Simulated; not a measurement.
Spin states of W(O)Cl4, started from a rough parent molecule geometry. Each multiplicity (1, 3) was relaxed separately from this start (or a copy with other small noise):

```xyz
6

W      0.0870    -0.0495    -0.0709
O      1.5300    -0.4845    -0.8321
Cl     0.4624    -0.5217     2.1199
Cl    -1.2459     0.7846    -1.6977
Cl    -1.2150    -1.8625    -0.0804
Cl     0.3815     2.1337     0.5612
```

Charge 0. Energies are electronic, without zero-point terms. Runs at multiplicity 5 are not shown (unconverged, doubtful or too high), so this orders the listed states alone. The multiplicity alone is fixed; the spatial state is the one that the search reached.

Q: Give the order of the spin states from PBE/def2-TZVP with def2 ECPs (unrestricted).

A: Singlet < triplet. The singlet lies lowest; the triplet follows 44.3 kcal/mol above it.

| state | ΔE (kcal/mol) | <S²> | point group | bonding | Hessian |
|---|---|---|---|---|---|
| singlet | 0.0 | 0.00 | C4v | same bonds, square pyramidal, O at the apex, trans Cl/Cl, Cl/Cl | minimum |
| triplet | 44.3 | 2.01 | C4v | same bonds, distorted square pyramidal, O at the apex | minimum |

- singlet: distances W1–O2 1.693 Å, W1–Cl3 2.307 Å, W1–Cl4 2.307 Å, W1–Cl5 2.307 Å, W1–Cl6 2.307 Å; angles at W1 87, 87, 87, 87, 104, 104, 104, 104, 152, 153°.
- triplet: distances W1–O2 1.692 Å, W1–Cl3 2.351 Å, W1–Cl4 2.351 Å, W1–Cl5 2.351 Å, W1–Cl6 2.351 Å; angles at W1 85, 85, 85, 85, 108, 108, 108, 108, 144, 144°.

Spin–orbit coupling is left out, which matters for heavy atoms.
